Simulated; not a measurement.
Values are calculated unless marked as measured or tabulated.
Polarisability of neutral einsteinium, [Rn] 5f11 7s2, at imaginary frequency. Code: a radial shooting solver on a logarithmic mesh with Libxc functionals. Model: scalar-relativistic Kohn-Sham, LDA (Slater exchange, Perdew-Wang correlation), spin-unpolarised, spherical densities, finite nucleus; Fermi nuclear charge, rms radius 5.85 fm (estimated from 0.836 A^(1/3) + 0.57 fm). Response by self-consistent Sternheimer equations with the Hartree and adiabatic LDA kernel, the relativistic mass of each level held fixed and spin-orbit coupling left out.

| w (hartree) | alpha1(iw) (bohr^3) |
|---|---|
| 0.00266 | 113.2 |
| 0.0143 | 112.2 |
| 0.0360 | 106.8 |
| 0.0697 | 92.78 |
| 0.118 | 70.59 |
| 0.186 | 47.66 |
| 0.280 | 30.20 |
| 0.413 | 18.99 |
| 0.605 | 12.22 |
| 0.892 | 7.971 |
| 1.35 | 5.064 |
| 2.12 | 2.958 |
| 3.59 | 1.479 |
| 6.94 | 0.5590 |
| 17.5 | 0.1232 |

Static values: alpha1 = 113.3 bohr^3 (16.79 angstrom^3; uncoupled 205.0). C6 = 1591, triple-dipole C9 = 126500 atomic units. One-pole (London) frequency 4 C6 / (3 alpha1^2) = 0.165 hartree, against 0.155 for minus the highest occupied eigenvalue. Recommended static value: 118 bohr^3 (Schwerdtfeger and Nagle, 2023 table).

Beside tabulated values, note that spin-unpolarised runs miss the spin-polarisation part of the exchange energy of open shells.

Timing: the run behind this took 0.98 s of wall time on one thread (processor not recorded).
